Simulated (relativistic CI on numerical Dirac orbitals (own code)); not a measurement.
# Electric-dipole transitions in Md⁸⁴⁺

Calculated at this level of theory: Dirac-Coulomb-Breit CI, orbitals from a KLI potential per configuration, model QED, unscaled Slater integrals (own radial code, finite nucleus).

CI space (outside the closed core [Ne]): 3s2 3p5, 3s2 3p4 3d, 3s 3p6, 3s 3p5 3d, 3s 3p4 3d2, 3p6 3d, 3s2 3p3 3d 4p, 3s2 3p4 4s, 3s2 3p4 4p, 3s 3p4 3d 4s, 3p6 4s, 3s2 3p4 4d, 3s2 3p3 3d 4s, 3s2 3p2 3d2 4s, 3s 3p3 3d2 4s, 3s2 3p2 3d 4s2, 3s2 3p2 3d 4s 4p, 3s2 3p2 3d 4s 4d. Double excitations out of closed p, d and f shells are left out; levels of such configurations are missing from the list, as are those of other unlisted configurations, and high levels can miss mixing partners.

```csv
λ vac (Å),Lower,Upper,A (s⁻¹),log gf,S velocity/length
5.8754,3s 3p5 3d 2F°_5/2 [33],3s 3p4 3d2 2D_3/2 [157],9.79e+13,0.31,0.87
5.9191,3s2 3p5 2P°_3/2 [1],3s2 3p4 3d 2P_1/2 [21],1.24e+14,0.11,0.95
5.9644,3s 3p5 3d 2F°_5/2 [33],3s 3p4 3d2 2F_5/2 [154],6.58e+13,0.32,0.91
5.9645,3s 3p5 3d 2F°_7/2 [29],3s 3p4 3d2 2F_7/2 [151],5.98e+13,0.41,0.90
5.9769,3s2 3p5 2P°_3/2 [1],3s2 3p4 3d 2P_3/2 [20],5.17e+13,0.04,0.91
5.9857,3s2 3p4 3d 2F_7/2 [7],3s 3p5 3d 2D°_5/2 [49],2.12e+13,-0.16,0.99
5.9886,3s 3p5 3d 4F°_9/2 [37],3s 3p4 3d2 4G_11/2 [180],3.40e+13,0.34,0.98
5.9951,3s2 3p5 2P°_3/2 [1],3s2 3p4 3d 2D_5/2 [19],4.95e+13,0.20,0.95
6.0006,3s 3p5 3d 4F°_9/2 [37],3s 3p4 3d2 4F_9/2 [179],4.52e+13,0.39,0.90
6.0275,3s2 3p4 3d 2D_3/2 [2],3s 3p5 3d 2P°_1/2 [32],4.67e+13,-0.29,1.02
6.0284,3s2 3p4 3d 2F_7/2 [7],3s 3p5 3d 2F°_7/2 [47],1.66e+13,-0.14,1.05
6.0351,3s2 3p4 3d 4F_9/2 [8],3s 3p5 3d 2F°_7/2 [47],5.41e+13,0.37,0.99
6.0374,3s2 3p4 3d 4D_5/2 [3],3s 3p5 3d 2D°_3/2 [35],4.63e+13,0.00,1.01
6.0591,3s2 3p4 3d 2F_7/2 [5],3s 3p5 3d 2F°_5/2 [33],6.48e+13,0.33,0.99
6.1095,3s2 3p4 3d 2D_5/2 [12],3s 3p5 3d 2P°_3/2 [56],6.20e+13,0.14,1.02
6.1262,3s2 3p4 3d 2D_5/2 [10],3s 3p5 3d 2D°_5/2 [49],5.44e+13,0.26,1.06
6.1301,3s2 3p4 3d 2G_7/2 [18],3s 3p5 3d 2F°_5/2 [131],5.86e+13,0.30,0.99
6.1324,3s2 3p4 3d 2G_9/2 [26],3s 3p5 3d 2F°_7/2 [139],5.56e+13,0.40,0.99
6.1387,3s2 3p4 3d 2D_5/2 [19],3s 3p5 3d 2P°_3/2 [133],6.32e+13,0.15,1.01
6.1414,3s2 3p4 3d 2D_3/2 [6],3s 3p5 3d 2D°_3/2 [35],4.05e+13,-0.04,1.06
6.1576,3s2 3p4 3d 2F_7/2 [7],3s 3p5 3d 4D°_7/2 [43],1.77e+13,-0.10,1.03
6.1587,3s2 3p4 3d 2D_3/2 [6],3s 3p5 3d 2F°_5/2 [33],2.31e+13,-0.10,1.08
6.1598,3s2 3p4 3d 4D_7/2 [22],3s 3p5 3d 4P°_5/2 [137],4.96e+13,0.23,1.01
6.1754,3s2 3p4 3d 2F_7/2 [7],3s 3p5 3d 2D°_5/2 [41],3.48e+13,0.08,1.02
6.2093,3s2 3p4 3d 4D_5/2 [3],3s 3p5 3d 4D°_5/2 [28],2.91e+13,0.00,1.04
6.2144,3s2 3p4 3d 2F_7/2 [5],3s 3p5 3d 2F°_7/2 [29],3.51e+13,0.21,1.06
6.2263,3s2 3p4 3d 2D_5/2 [12],3s 3p5 3d 2F°_7/2 [47],1.91e+13,-0.05,1.09
6.2574,3s2 3p4 3d 4F_9/2 [8],3s 3p5 3d 4F°_9/2 [37],3.29e+13,0.29,1.06
16.549,3s2 3p5 2P°_3/2 [1],3s2 3p4 3d 2D_5/2 [12],3.92e+12,-0.02,0.89
16.698,3s2 3p5 2P°_3/2 [1],3s2 3p4 3d 2P_3/2 [11],2.93e+12,-0.31,0.76
```

Terms are leading LS components. Brackets give the number of a level in order of energy, since labels repeat. The list gives strong lines, with weight on those to low levels, among the lowest 200 of 2246 levels, so that lines to higher ones, which can be the strongest, are missing. Levels whose partners in the same complex of configurations lie outside the list can be far off, and so can their lines. Rates are taken at the computed energies, electric ones in the length gauge. A velocity-to-length ratio far from 1 marks an uncertain rate.

At this charge energies of transitions that change n are usually good to better than 1 %, and those within a shell (Δn = 0) to a few per cent.

LS names give the leading component of a level, which can be under half, so a name can repeat, a term be missing and a line seem to break the LS rules.

Cost: the run behind this needed 2.1 s of wall time on one thread of Arm Neoverse N1. The host was shared with other jobs, which can slow a run.
